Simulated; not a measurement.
Kinetic energies: the exact non-interacting value of the Kohn-Sham orbitals and orbital-free approximations, in hartree. Species: Hs+ [Rn] 5f14 6d5 7s2; Yb+ [Xe] 4f14 6s1; Mg [Ne] 3s2. Method: non-relativistic Kohn-Sham, PBE, spin-polarised, spherical densities, point nucleus; computed with a radial shooting solver on a logarithmic mesh with Libxc functionals. Every spin shell is full or empty, so the densities are truly spherical. Functionals are evaluated on that one density, not self-consistently.

functional,Hs+,Yb+,Mg
exact,37552.5,13391.4,199.594
Thomas-Fermi,35984,12736,183.78
von Weizsacker,12012,4966.1,132.26
TF + vW,47996,17703,316.04
TF + vW/5,38386,13730,210.23
LC94,37569,13384,199.74
revAPBEK,37618,13408,200.87
LKT,42895,15627,267.65
DePristo-Kress,37479,13357,199.36
Ernzerhof,37386,13319,199.99

Time and hardware: 3 timed runs behind this needed 0.2 to 0.52 s of wall time each, on one thread (processor not recorded).
